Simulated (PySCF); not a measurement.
PySCF was given this input:
```python
from pyscf import gto, scf, dft

mol = gto.Mole()
mol.atom = '''
    C    -2.430786    0.703869   -0.803039
    C    -1.255707    0.449180    0.140069
    C    -1.611317   -0.653581    1.132328
    C    -0.003568    0.096171   -0.671054
    C     1.306359    0.165616    0.121118
    C     2.506208    0.284698   -0.821556
    O     1.414163   -1.000108    0.917188
    H    -3.326534    0.946464   -0.235836
    H    -2.633948   -0.182107   -1.400882
    H    -2.217540    1.531424   -1.476530
    H    -1.054741    1.372090    0.697216
    H    -2.444852   -0.346996    1.760895
    H    -1.894947   -1.558629    0.599719
    H    -0.759745   -0.885693    1.763578
    H     0.075535    0.789699   -1.510425
    H    -0.102345   -0.914706   -1.069157
    H     1.284198    1.052872    0.778273
    H     2.441385    1.198399   -1.405787
    H     3.436494    0.305050   -0.254556
    H     2.530908   -0.566790   -1.497904
    H     2.285699   -1.015930    1.326707
'''
mol.basis = 'sto-3g'
mol.charge = 0
mol.spin = 0
mol.verbose = 4
mol.build()

mf = dft.RKS(mol)
mf.xc = 'blyp'
mf.kernel()
```

Estimate the nuclear repulsion energy that PySCF with BLYP/STO-3G returns for this input.

334.1731 Eh

What total energy does BLYP/STO-3G give?

-308.1812 Eh

Give the dipole moment at the level BLYP/STO-3G.

1.28 D

Estimate the HOMO energy that BLYP/STO-3G returns for this input.

-1.75 eV

What Mulliken (on the basis functions themselves) charges in atom order does BLYP/STO-3G give?

C1 -0.23, C2 -0.04, C3 -0.23, C4 -0.14, C5 0.04, C6 -0.24, O7 -0.28, H8 0.07, H9 0.07, H10 0.07, H11 0.07, H12 0.07, H13 0.07, H14 0.09, H15 0.07, H16 0.08, H17 0.05, H18 0.08, H19 0.07, H20 0.08, H21 0.19

What is the computed HOMO-LUMO gap (BLYP/STO-3G)?

9.10 eV
